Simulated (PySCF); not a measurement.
Gas-phase reaction: 2 SiH4 + 3 H2 + 4 CH3COOH → 2 Si(OH)3OCH3 + 3 C2H6

Method: PySCF energies plus ideal-gas RRHO corrections (1 bar). † marks an energy on the PBE0/def2-TZVP geometry and frequencies; other levels use their own. CCSD(T) freezes the core. All species are closed-shell singlets. B3LYP is the form with VWN-RPA correlation. No R ln 2 is added for the mirror-image form of Si(OH)3OCH3. Si(OH)3OCH3: computed as isolated molecules; such fragments, hydroxides, amides, oligomers or adducts are transient or little studied in the gas. CCSD(T) isn't extrapolated to the basis-set limit. The harmonic model lacks anharmonicity and excited electronic states, which grow with temperature; levels with a mode under 35 cm⁻¹ are left out. Internal rotation in CH3COOH, Si(OH)3OCH3, C2H6 is treated as a harmonic vibration of one conformer, which makes the entropy rough.

| level | ΔE electronic, kJ | ΔH°(298 K), kJ | ΔS°(298 K), J/K | ΔG°(2500 K), kJ |
|---|---|---|---|---|
| B3LYP/def2-TZVP† | -1203 | -1072 | -513 | 224 |
| CCSD(T)/def2-SVP† | -1068 | -937 | -513 | 359 |
| HF/def2-TZVP† | -1274 | -1143 | -513 | 153 |
| PBE0/def2-TZVP | -1242 | -1111 | -513 | 185 |
| LDA/def2-TZVP† | -1278 | -1147 | -513 | 150 |
ΔH° is lowest at LDA/def2-TZVP† and highest at CCSD(T)/def2-SVP†. No reference value is set beside these.
